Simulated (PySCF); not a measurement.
# Static response to an electric field

Species: C5H5F2NOS.
SMILES with atom numbers: `[CH3:1][C:2]([F:3])([F:4])[O:5][C@@:6]1([C:7]#[N:8])[CH2:9][S:10]1` (hydrogens: H11, H12, H13 on C1; H14, H15 on C9)

Geometry (PBE0-D3(BJ)/def2-SVP, Å), atoms numbered from 1 in this order:
```
atom  x, y, z in Å
C1     2.0379   -0.0811   -1.2738
C2     0.7272   -0.4097   -0.6292
F3    -0.2834   -0.4048   -1.5248
F4     0.7514   -1.6690   -0.1220
O5     0.4635    0.4903    0.3771
C6    -0.8373    0.5699    0.8632
C7    -1.6609    1.5104    0.1225
N8    -2.3072    2.2659   -0.4694
C9    -1.4958   -0.6184    1.4743
S10   -1.0033    0.6544    2.6576
H11    2.8317   -0.1143   -0.5170
H12    1.9912    0.9243   -1.7098
H13    2.2451   -0.8182   -2.0597
H14   -2.5699   -0.7473    1.3064
H15   -0.9040   -1.5372    1.4892
```

Level: CAM-B3LYP/def2-SVPD (PySCF), static field, nuclei fixed, core orbitals frozen in the response. The polarisability tensor in these axes (au):

```
x   82.04 -7.47 -2.39
y   -7.47 80.87 -2.47
z   -2.39 -2.47 94.28
```

What are the eigenvalues, a third of the trace, and Δα (Δα² = ½Σ(αi − αj)² over the three pairs)?

Principal values 73.39, 88.95 and 94.85 au; mean 85.73 au = 12.70 Å³ = 14.14 × 10⁻⁴⁰ C²·m²/J; Δα = 19.20 au (22 % of the mean).

What is the dipole moment, and where does it point?

(2.35, -2.49, 0.63) D, 3.48 D in size, pointing from the negative to the positive side. Measured along this direction, the outermost atoms are N8 at the negative end and H11 at the positive end.

Orientational against electronic polarisability at 298 K (dilute gas, rigid molecules)?

In Gaussian units μ²/3kT = 98.25 Å³ against 12.70 Å³, a ratio of 7.73; the Debye molar polarisation (4π/3)N_A(α + μ²/3kT) is 279.9 cm³/mol, leaving out the vibrational part.

What molar refraction does this α imply?

Lorentz–Lorenz: R = (4π/3)N_A α = 2.5225 cm³/(mol·Å³) × 12.70 Å³ = 32.0 cm³/mol, in the limit of long wavelengths.

Give the eigenvalues of the traceless quadrupole moment Θ = ½Σq(3rr − r²1), origin at the centre of nuclear charge.

-17.16, -0.60, 17.76 D·Å. The values depend on the origin, since the dipole doesn't vanish. The electronic extent ⟨r²⟩ about the same centre is 1568 bohr², a root-mean-square distance of 2.29 Å for the 84 electrons.

One conformer (not necessarily the lowest) at the PBE0-D3(BJ)/def2-SVP geometry, without solvent, vibrations or thermal averaging.

The TDDFT CAM-B3LYP/def2-SVPD run behind this (15 atoms in its input) took 1.8 min (wall time) on one thread (processor not recorded).
